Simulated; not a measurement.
Species: B3+. Configuration: [He]. All-electron calculation, scalar-relativistic Kohn-Sham, SCAN, spin-polarised, spherical densities, finite nucleus; meta-GGA in the generalised Kohn-Sham scheme; Fermi nuclear charge, rms radius 2.406 fm. Program: a radial shooting solver on a logarithmic mesh with Libxc functionals.

Normalised radial functions P(r) = r R(r), r in bohr:

r	1s
0.01006	0.2009
0.01171	0.2319
0.01374	0.2693
0.016	0.3100
0.01863	0.3562
0.02169	0.4083
0.02545	0.4702
0.02963	0.5361
0.03449	0.6091
0.04015	0.6894
0.04712	0.7814
0.05485	0.8754
0.06386	0.9746
0.07494	1.0827
0.08724	1.1863
0.1016	1.2873
0.1182	1.3812
0.1387	1.4669
0.1615	1.5295
0.188	1.5675
0.2189	1.5748
0.2569	1.5438
0.2991	1.4744
0.3482	1.3658
0.4053	1.2214
0.4756	1.0390
0.5537	0.8488
0.6446	0.6562
0.7564	0.4671
0.8806	0.3133
1.025	0.1927
1.193	0.1072

1s: eigenvalue -234.41 eV, 0 radial nodes, <r> = 0.325 bohr, 90 % of the charge inside 0.583 bohr.

The run behind this needed 0.04 s of wall time on one thread (processor not recorded).
